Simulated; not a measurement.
Pu4+, configuration [Rn] 5f4 (the NIST ground configuration). All-electron calculation, scalar-relativistic Kohn-Sham, PBEsol, spin-polarised, spherical densities, point nucleus; open shells are filled with parallel spins first (spin-orbit coupling, left out, can overturn this in heavy ions). Program: a radial shooting solver on a logarithmic mesh with Libxc functionals. Some entries of the table are withheld. Estimate them.

orbital,occ.,eigenvalue (hartree),r(max) (bohr),<1/r> (bohr^-1)
1s down,1,-4498.671,0.007798,128.0
1s up,1,-4498.671,0.007798,128.0
2s up,1,-849.3681,0.04667,30.16
2s down,1,-849.3675,0.04667,30.16
2p up,3,-699.9131,0.04016,24.82
2p down,3,-699.9126,0.04016,24.82
3s up,1,-217.1225,0.1323,11.09
3s down,1,-217.1059,0.1323,11.09
3p up,3,-175.8869,0.1357,9.595
3p down,3,-175.8696,0.1357,9.596
3d up,5,-141.4477,0.1110,8.881
3d down,5,-141.4341,0.1110,8.881
4s up,1,-57.18127,0.2943,4.845
4s down,1,-57.16991,0.2943,4.845
4p up,3,-43.73133,0.3158,4.233
4p down,3,-43.72150,0.3158,4.233
4d up,5,-30.65948,0.3186,3.824
4d down,5,-30.64866,0.3186,3.824
4f up,7,-16.95310,0.2754,3.484
4f down,7,-16.93655,0.2754,3.484
5s up,1,-14.05154,0.6081,2.201
5s down,1,-13.99661,0.6074,2.206
5p up,3,-9.84650,0.6771,1.892
5p down,3,-9.77479,0.6761,1.897
5d up,5,-5.53742,0.7621,1.579
5d down,5,-5.44981,0.7602,1.584
6s up,1,(1),1.275,0.9630
6s down,1,(2),1.279,0.9556
6p up,3,-2.26582,1.509,0.7830
6p down,3,-2.20084,1.519,0.7728
5f up,4,-1.62401,0.9676,1.071
5f down,0,-1.53402,0.9659,1.062

Answer. 
(1) 6s up eigenvalue (hartree): -3.33492
(2) 6s down eigenvalue (hartree): -3.24923

Time and hardware: the run behind this took 0.35 s of wall time on one thread (processor not recorded).
